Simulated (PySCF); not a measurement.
## Structure elucidation problem

Molecular formula: C6H6F3P. Simulated spectra:

¹H NMR (400 MHz, computed): δ 6.75 (m, 2H), 6.54 (m, 2H), 4.60 (m, 1H), 3.08 (m, 1H).

¹³C{¹H} NMR (computed): δ 136.6 (C), 135.7 (CH), 132.8 (CH), 48.3 (CH).

[PySCF: σ from GIAO-PBE0/pcSseg-1; GFN2-xTB geometry; fast rotation and ring inversion assumed for equivalent nuclei; gas phase; no relativistic terms; single conformer]

Referencing at the same level of theory: ¹H (σref 31.72) and ¹³C (σref 186.93) against TMS.

Question: Choose the structure that fits.
A. C=CP(C#CC)C(F)(F)F
B. FC(F)(F)C1C=CPC=C1
C. C=CC1=C(C(F)(F)F)P1C

Answer: B. 

4 carbon signals for 6 carbons: some carbons are equivalent by symmetry or fast rotation. Carbon types of the structure: 1 × C, 5 × CH, leaving 1 H on heteroatoms. δC 136.6: CF3 carbon; 3 electronegative neighbours deshield it. δC 135.7, 132.8: alkene CH; the olefinic region. δC 48.3: allylic sp3 CH; saturated and bonded to C and H only. δH 6.75, 6.54: hydrogen on an alkene CH; attached to an sp2 carbon and in the plane of the double bond. δH 3.08: hydrogen on an allylic sp3 CH; allylic position.

The others: C=CP(C#CC)C(F)(F)F would give 6 carbon signals, not 4; C=CC1=C(C(F)(F)F)P1C would give 6 carbon signals, not 4.

Splittings by ¹⁹F and ³¹P in the carbon and heteronuclear signals aren't shown, as no couplings were computed. Shifts are as computed. Against solution values, carbons near 30 ppm lie about +3 ppm off and those near 130 ppm about +5 ppm. Of 1211 compounds with measured shifts, 218 miss one by over three times the rms of a fit or turn the order of signals round; such compounds aren't used in these exercises. Multiplicities follow the n + 1 count of equivalent neighbours, as no J values were calculated; m marks all less simple cases, F and P coupling included.

Time and hardware: 3 timed runs behind this (PBE0/pcSseg-1 NMR shielding; inputs of 16 atoms) took 33 s to 2.3 min of wall time each, on one thread of Arm Neoverse V2 or Intel Xeon Platinum 8488C (where recorded). Some hosts were shared with other jobs, which can slow a run.
